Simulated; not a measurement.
cis-Mo(NH3)2(CO)4 (C₄H₆MoN₂O₄), relaxed as a singlet with RKS PBE-D4/def2-SVP, starting from the GFN2-xTB geometry. Force threshold 0.03 eV/Å.

In the def2 sets Mo takes a core potential; there is no spin–orbit coupling.

Start:

```xyz
17

Mo   -0.0912   -0.2628    0.3428
N     0.1719    2.0374   -0.0443
H     0.3921    2.4218    0.8705
H    -0.6809    2.4841   -0.3698
H     0.9297    2.2845   -0.6765
C    -0.2861   -2.1657    0.6168
O    -0.4058   -3.2872    0.8075
N     0.3606   -0.5129   -1.9463
H    -0.0745   -1.3974   -2.1941
H     1.3542   -0.5916   -2.1447
H    -0.0343    0.2077   -2.5461
C    -0.4726   -0.0092    2.2201
O    -0.7035    0.1107    3.3340
C    -2.0074   -0.1503   -0.0285
O    -3.1426   -0.1542   -0.1457
C     1.8073   -0.4245    0.7807
O     2.8831   -0.5904    1.1238
```

```tsv
step	energy (eV)	largest force component (eV/Å)	SCF passes
1	-17246.5148	3.456	29
2	-17246.9036	0.425	24
3	-17246.9157	0.190	23
4	-17246.9193	0.091	24
5	-17246.9205	0.026	23
6	-17246.9211	0.032	23
7	-17246.9214	0.042	23
8	-17246.9217	0.074	22
9	-17246.9220	0.048	24
10	-17246.9224	0.022	23
11 (rejected)	-17246.9220	0.106	23
12	-17246.9227	0.011	23
13 (rejected)	-17246.9211	0.159	23
14	-17246.9228	0.014	24
```

Force components are those of the run's own axes.

End:

```xyz
17

Mo   -0.088   -0.254    0.331
N     0.152    2.048   -0.054
H     0.599    2.446    0.782
H    -0.750    2.530   -0.151
H     0.732    2.342   -0.852
C    -0.266   -2.188    0.599
O    -0.371   -3.346    0.758
N     0.383   -0.512   -1.953
H    -0.227   -1.261   -2.305
H     1.347   -0.827   -2.120
H     0.225    0.297   -2.571
C    -0.490    0.018    2.230
O    -0.730    0.182    3.368
C    -2.091   -0.199   -0.013
O    -3.254   -0.222   -0.132
C     1.867   -0.443    0.855
O     2.962   -0.611    1.228
```

By distances, no bond broke or formed. The bond that changes most is Mo1–C16, from 1.96 to 2.03 Å (atoms count from 1).

The force fell under the threshold at step 5, but the optimiser went on and released 0.002 eV more. No frequencies were taken in this run, so the end may be a saddle point.

It took 49 s on 2 threads of AMD EPYC 7R13 on a shared host and a share (18 GiB) of an NVIDIA H100 80GB HBM3, peak host memory 0.85 GiB.
